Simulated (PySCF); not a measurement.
C₄H₉Te, charge +1, singlet, geometry from GFN2-xTB (a state made from the parent by changing its charge) (core potentials on Te); PySCF with B3LYP/def2-SVP.

The PySCF input:
```python
from pyscf import gto, scf, dft

mol = gto.Mole()
mol.atom = '''
    C    -1.21496857    1.15570888   -1.63644689
    C    -0.71599883   -0.14097393   -1.06652327
    C     0.65826560   -0.57857170   -1.50768188
    C    -1.75450443   -1.22049247   -0.96014708
    Te    0.48207736    0.13130616    0.84593827
    H    -2.08176034    1.52024011   -1.08859853
    H    -1.53424090    0.98774796   -2.66612809
    H    -0.44707509    1.92869636   -1.64115046
    H     1.46570108   -0.52179477   -0.66404152
    H     0.69586907   -1.63400017   -1.77949510
    H     1.08461536    0.07810005   -2.26678253
    H    -2.62602512   -0.87678817   -0.40637109
    H    -1.36699880   -2.12279332   -0.48804040
    H    -2.09487037   -1.48135303   -1.96338776
'''
mol.basis = 'def2-svp'
mol.ecp = {'Te': 'def2-svp'}
mol.charge = 1
mol.verbose = 4
mol.build()

mf = dft.RKS(mol)
mf.xc = 'b3lyp'
mf.kernel()
```

It wrote (shortened):

```
PySCF version 2.14.0

[INPUT] verbose = 4
[INPUT] num. atoms = 14
[INPUT] num. electrons = 56
[INPUT] charge = 1
[INPUT] spin (= nelec alpha-beta = 2S) = 0
[INPUT] symmetry False subgroup None
[INPUT] Mole.unit = angstrom
[INPUT] Symbol           X                Y                Z      unit          X                Y                Z       unit  Magmom
[INPUT]  1 C     -1.214968570000   1.155708880000  -1.636446890000 AA   -2.295957847254   2.183973262928  -3.092436439496 Bohr   0.0
[INPUT]  2 C     -0.715998830000  -0.140973930000  -1.066523270000 AA   -1.353041694209  -0.266402118404  -2.015436885776 Bohr   0.0
[INPUT]  3 C      0.658265600000  -0.578571700000  -1.507681880000 AA    1.243941701222  -1.093342056424  -2.849105836169 Bohr   0.0
[INPUT]  4 C     -1.754504430000  -1.220492470000  -0.960147080000 AA   -3.315532857036  -2.306396505394  -1.814415020501 Bohr   0.0
[INPUT]  5 Te     0.482077360000   0.131306160000   0.845938270000 AA    0.910994181253   0.248132680868   1.598591648588 Bohr   0.0
[INPUT]  6 H     -2.081760340000   1.520240110000  -1.088598530000 AA   -3.933956899581   2.872837451479  -2.057153081304 Bohr   0.0
[INPUT]  7 H     -1.534240900000   0.987747960000  -2.666128090000 AA   -2.899295110106   1.866573124498  -5.038251903110 Bohr   0.0
[INPUT]  8 H     -0.447075090000   1.928696360000  -1.641150460000 AA   -0.844849477215   3.644707897846  -3.101324898604 Bohr   0.0
[INPUT]  9 H      1.465701080000  -0.521794770000  -0.664041520000 AA    2.769773621679  -0.986049208530  -1.254856608140 Bohr   0.0
[INPUT] 10 H      0.695869070000  -1.634000170000  -1.779495100000 AA    1.315001960856  -3.087812808793  -3.362758379006 Bohr   0.0
[INPUT] 11 H      1.084615360000   0.078100050000  -2.266782530000 AA    2.049625980897   0.147587704815  -4.283598165649 Bohr   0.0
[INPUT] 12 H     -2.626025120000  -0.876788170000  -0.406371090000 AA   -4.962468273028  -1.656889510559  -0.767930065041 Bohr   0.0
[INPUT] 13 H     -1.366998800000  -2.122793320000  -0.488040400000 AA   -2.583253344609  -4.011497993856  -0.922262693723 Bohr   0.0
[INPUT] 14 H     -2.094870370000  -1.481353030000  -1.963387760000 AA   -3.958731265766  -2.799351520495  -3.710265142723 Bohr   0.0

nuclear repulsion = 273.862033373809
number of shells = 61
number of NR pGTOs = 220
number of NR cGTOs = 127
basis = def2-svp
ecp = {'Te': 'def2-svp'}

******** <class 'pyscf.dft.rks.RKS'> ********
method = RKS
initial guess = minao
damping factor = 0
level_shift factor = 0
DIIS = <class 'pyscf.scf.diis.CDIIS'>
diis_start_cycle = 1
diis_space = 8
diis_damp = 0
SCF conv_tol = 1e-09
SCF conv_tol_grad = None
SCF max_cycles = 50
direct_scf = True
direct_scf_tol = 1e-13
XC library pyscf.dft.libxc version 7.1.2
    S. Lehtola, C. Steigemann, M. J. T. Oliveira, and M. A. L. Marques,  SoftwareX 7, 1–5 (2018)
XC functionals = b3lyp
    P. J. Stephens, F. J. Devlin, C. F. Chabalowski, and M. J. Frisch,  J. Phys. Chem. 98, 11623 (1994)
radial grids:
    Treutler-Ahlrichs [JCP 102, 346 (1995); DOI:10.1063/1.469408] (M4) radial grids

becke partition: Becke, JCP 88, 2547 (1988); DOI:10.1063/1.454033
pruning grids: <function nwchem_prune>
grids dens level: 3
symmetrized grids: False
atomic radii adjust function: <function treutler_atomic_radii_adjust>
small_rho_cutoff = 0
Set gradient conv threshold to 3.16228e-05
Initial guess from minao.
tot grids = 166704
init E= -398.330722794076
  HOMO = -0.685842632669415  LUMO = -0.680390125231393  gap/eV = 0.14837
cycle= 1 E= -422.17675873145  delta_E= -23.8  |g|= 3.12  |ddm|= 9.28
  HOMO = -0.321670520347718  LUMO = -0.297783710317443  gap/eV = 0.64999
cycle= 2 E= -414.359278632283  delta_E= 7.82  |g|= 5.04  |ddm|=   18
  HOMO = -0.369160981753332  LUMO = -0.314203925374237  gap/eV = 1.49546
cycle= 3 E= -425.402494585572  delta_E=  -11  |g|= 0.584  |ddm|= 16.5
  HOMO = -0.423836412973165  LUMO = -0.346529465400973  gap/eV = 2.10363
cycle= 4 E= -425.463129712133  delta_E= -0.0606  |g|= 0.37  |ddm|=  1.4
  HOMO = -0.414050685469379  LUMO = -0.333809610940072  gap/eV = 2.18347
cycle= 5 E= -425.498219015958  delta_E= -0.0351  |g|= 0.107  |ddm|= 0.494
  HOMO = -0.424027970213835  LUMO = -0.341208110037185  gap/eV = 2.25364
cycle= 6 E= -425.500946252779  delta_E= -0.00273  |g|= 0.0427  |ddm|= 0.179
  HOMO = -0.426354649393424  LUMO = -0.342428823156174  gap/eV = 2.28374
cycle= 7 E= -425.501366885266  delta_E= -0.000421  |g|= 0.0209  |ddm|= 0.0716
  HOMO = -0.424889373849174  LUMO = -0.341685431828079  gap/eV = 2.26409
cycle= 8 E= -425.501493977815  delta_E= -0.000127  |g|= 0.00556  |ddm|= 0.0291
  HOMO = -0.424761160425749  LUMO = -0.341287171191103  gap/eV = 2.27144
cycle= 9 E= -425.501502532619  delta_E= -8.55e-06  |g|= 0.00137  |ddm|= 0.00705
  HOMO = -0.424703367160474  LUMO = -0.341282319981589  gap/eV = 2.27000
cycle= 10 E= -425.501503044805  delta_E= -5.12e-07  |g|= 0.000249  |ddm|= 0.00174
  HOMO = -0.424711997057504  LUMO = -0.341285032138789  gap/eV = 2.27016
cycle= 11 E= -425.501503065695  delta_E= -2.09e-08  |g|= 4.82e-05  |ddm|= 0.000422
  HOMO = -0.424711665627251  LUMO = -0.341286076902167  gap/eV = 2.27013
cycle= 12 E= -425.501503066586  delta_E= -8.91e-10  |g|= 1.1e-05  |ddm|= 9.57e-05
  HOMO = -0.424710649648588  LUMO = -0.341285183273092  gap/eV = 2.27012
Extra cycle  E= -425.501503066594  delta_E= -8.19e-12  |g|= 9.72e-06  |ddm|= 3.27e-05
converged SCF energy = -425.501503066594
```
